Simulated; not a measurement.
A geometry optimisation was started from the structure below. [GeBr2]+ (intended: bonds Ge1–Br2, Ge1–Br3), every atom displaced at random, sigma 0.30 A.

```xyz
3

Ge    -0.2406     0.2752     0.9777
Br     1.2977    -1.7569    -0.4991
Br    -1.0571     1.4817    -0.4787
```
Charge +1, spin multiplicity 2.

Does this structure survive relaxation with PBE/def2-TZVP, unrestricted, and what comes out?

After 7 energy evaluations the energy has fallen by 117.5 kJ/mol and the intended bonds are there. Against the start: Newly counted as bonds: Ge1–Br2 (2.95 → 2.27 Å). The end point (C2v): minimum.

Final geometry:
Bond lengths (Å): Ge1–Br2 2.265, Ge1–Br3 2.265; angles (°): Br2–Ge1–Br3 121.4.

At the end point <S²> = 0.75. Bonds are judged by distance (1.2 times the sum of covalent radii, 1.32 for bridging hydrogen, 1.5 where pieces are held stiffly; atoms across a flat four-ring of two O, N, S or halogen bridges, and doubly bridged s-block atoms, are not joined).
